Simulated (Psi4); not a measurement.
The Psi4 input:
```
memory 2 GB

molecule mol {
0 1
  Cl   -0.000000   -0.000000   -1.746255
  I     0.000000    0.000000    0.560119
}

set basis def2-tzvp
set reference rks

energy('blyp')
print_variables()
```

Problem. What does this run give for the number of basis functions, dipole moment, total energy?

Solution. 
* **number of basis functions**: 87
* **dipole moment**: 1.06 D
* **total energy**: -757.8647 Eh
